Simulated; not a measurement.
Results of a calculation; reference values are marked as such.
The mean radii <r> (bohr) of the occupied orbitals of an atom or ion are listed with their occupations. Level of theory: scalar-relativistic Kohn-Sham, SCAN, spin-polarised, spherical densities, finite nucleus; meta-GGA in the generalised Kohn-Sham scheme; Fermi nuclear charge, rms radius of each element as measured or else 0.836 A^(1/3) + 0.57 fm (a radial shooting solver on a logarithmic mesh with Libxc functionals).

| orbital | occ. | <r> |
|---|---|---|
| 1s down | 1 | 0.01280 |
| 1s up | 1 | 0.01280 |
| 2s up | 1 | 0.05368 |
| 2s down | 1 | 0.05368 |
| 2p up | 3 | 0.05063 |
| 2p down | 3 | 0.05063 |
| 3s up | 1 | 0.1379 |
| 3s down | 1 | 0.1378 |
| 3p up | 3 | 0.1428 |
| 3p down | 3 | 0.1427 |
| 3d up | 5 | 0.1301 |
| 3d down | 5 | 0.1300 |
| 4s up | 1 | 0.2850 |
| 4s down | 1 | 0.2853 |
| 4p up | 3 | 0.3028 |
| 4p down | 3 | 0.3032 |
| 4d up | 5 | 0.3045 |
| 4d down | 5 | 0.3050 |
| 4f up | 3 | 0.2823 |

Name the element and its charge. Open shells, if any, are filled with parallel spins first.

Answer. Z = 96, curium, charge +47: Cm47+ in [Kr] 4d10 4f3. The 1s radius gives Z: for a bare nucleus <r> = (2 gamma + 1)/(2Z) with gamma = sqrt(1 - (Z/c)^2), 0.01264 bohr for Z = 96, and screening makes it slightly larger (0.01280 here). The occupations add up to 49, and the charge is Z minus that.

Time and hardware: the calculation behind this needed 0.19 s on one thread (processor not recorded).
